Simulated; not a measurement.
Values are calculated unless marked as measured or tabulated.
Species: Hs+. Configuration: [Rn] 5f14 6d5 7s2. Level of theory: scalar-relativistic Kohn-Sham, PBEsol, spin-polarised, spherical densities, finite nucleus; open shells are filled with parallel spins first (spin-orbit coupling, left out, can overturn this in heavy ions); Fermi nuclear charge, rms radius 5.97 fm (estimated from 0.836 A^(1/3) + 0.57 fm) (a radial shooting solver on a logarithmic mesh with Libxc functionals).

Radial electron density D(r) = 4 pi r^2 rho(r):

```
   r/bohr * D(r) (the largest magnitude, 221, reaches the edge; | marks zero)
 0.001622 |                     *
 0.002216 |                           *
 0.003027 |                                 *
 0.004135 |                                      *
 0.005649 |                                        *
 0.007717 |                                       *
  0.01054 |                                   *
  0.01429 |                                  *
  0.01952 |                                         *
  0.02667 |                                                   *
  0.03643 |                                                      *
  0.04977 |                                             *
    0.068 |                                             *
   0.0929 |                                                      *
   0.1269 |                                            *
   0.1734 |                                    *
   0.2369 |                                         *
   0.3236 |                         *
   0.4421 |               *
   0.6039 |               *
   0.8251 |         *
    1.127 |    *
     1.54 | *
    2.104 |*
    2.874 *
    3.926 *
    5.364 *
    7.328 *
```

D(r) has 5 maxima, at r = 0.00588, 0.0331, 0.0952, 0.226, 0.519 bohr, and minima at 0.0131, 0.0584, 0.164, 0.439 bohr, inside which lie 1.78, 10.54, 30.35, 63.01 electrons.

Run time: the run behind this took 0.36 s of wall time on one thread (processor not recorded).
